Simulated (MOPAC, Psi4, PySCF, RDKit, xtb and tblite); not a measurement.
Torsional profile of C₇H₁₃F₃, SMILES CC(C)(CCC(F)(F)F)C, singlet. Scanned: dihedral C2–C5–C6–C7; all other coordinates were relaxed at GFN2-xTB. Points at φ and −φ are mirror images.

Atom numbering (GFN2-xTB optimised geometry, Å):
```
23

C     -1.8311    -0.1458     1.3469
C     -0.9431    -0.1386     0.0983
C     -1.0435    -1.5014    -0.5903
C     -1.4316     0.9569    -0.8519
C      0.4990     0.1385     0.5610
C      1.5391     0.1782    -0.5600
C      2.9134     0.4640     0.0046
F      3.8535     0.5051    -0.9564
F      3.3171    -0.4657     0.8848
F      2.9778     1.6429     0.6432
H     -2.8666    -0.3361     1.0759
H     -1.5122    -0.9203     2.0405
H     -1.7829     0.8128     1.8580
H     -0.5137    -1.5058    -1.5394
H     -2.0853    -1.7405    -0.7901
H     -0.6307    -2.2833     0.0430
H     -2.4894     0.8202    -1.0636
H     -0.8971     0.9283    -1.7979
H     -1.2984     1.9398    -0.4059
H      0.7905    -0.6349     1.2756
H      0.5185     1.0972     1.0847
H      1.3179     0.9668    -1.2798
H      1.5988    -0.7779    -1.0809
```

Levels: RKS-LDA (SVWN5)/6-31G* = restricted LDA (SVWN5)/6-31G*, spherical d, density fitting // GFN2-xTB run with PySCF; PM3, restricted, heats of formation // GFN2-xTB (MOPAC); GFN2-xTB (xtb and tblite); UFF // GFN2-xTB (RDKit); PBE/def2-SVP // GFN2-xTB (Psi4); PBE-D3(BJ)/def2-SVP // GFN2-xTB (Psi4).

Energies in kcal/mol, each method relative to its own lowest point.

| φ / ° | RKS-LDA (SVWN5)/6-31G* | PM3 | GFN2-xTB | UFF | PBE/def2-SVP | PBE-D3(BJ)/def2-SVP |
|---|---|---|---|---|---|---|
| -160 | 0.5 | 0.3 | 0.4 | 1.2 | 0.5 | 0.5 |
| -140 | 1.6 | 1.2 | 1.4 | 3.4 | 1.6 | 1.5 |
| -120 | 1.6 | 1.7 | 1.9 | 4.2 | 2.0 | 1.7 |
| -100 | 1.5 | 2.5 | 2.5 | 5.3 | 2.3 | 2.0 |
| -80 | 1.7 | 4.0 | 2.6 | 7.5 | 2.6 | 2.2 |
| -60 | 1.0 | 5.1 | 3.0 | 8.0 | 2.5 | 1.9 |
| -40 | 3.4 | 8.5 | 5.6 | 13.2 | 4.9 | 4.4 |
| -20 | 6.8 | 11.8 | 8.7 | 19.6 | 8.1 | 7.7 |
| 0 | 9.5 | 13.6 | 10.8 | 23.9 | 10.6 | 10.2 |
| 20 | 6.8 | 11.8 | 8.7 | 19.6 | 8.1 | 7.7 |
| 40 | 3.4 | 8.5 | 5.6 | 13.2 | 4.9 | 4.4 |
| 60 | 1.0 | 5.1 | 3.0 | 8.0 | 2.5 | 1.9 |
| 80 | 1.7 | 4.0 | 2.6 | 7.5 | 2.6 | 2.2 |
| 100 | 1.5 | 2.5 | 2.5 | 5.3 | 2.3 | 2.0 |
| 120 | 1.6 | 1.7 | 1.9 | 4.2 | 2.0 | 1.7 |
| 140 | 1.6 | 1.2 | 1.4 | 3.4 | 1.6 | 1.5 |
| 160 | 0.5 | 0.3 | 0.4 | 1.2 | 0.5 | 0.5 |
| 180 | 0.0 | 0.0 | 0.0 | 0.0 | 0.0 | 0.0 |

Root-mean-square difference from the PBE-D3(BJ)/def2-SVP profile, itself a level with limits, after the best constant shift (kcal/mol): RKS-LDA (SVWN5)/6-31G* 0.4, PM3 1.8, GFN2-xTB 0.5, UFF 4.1, PBE/def2-SVP 0.2.
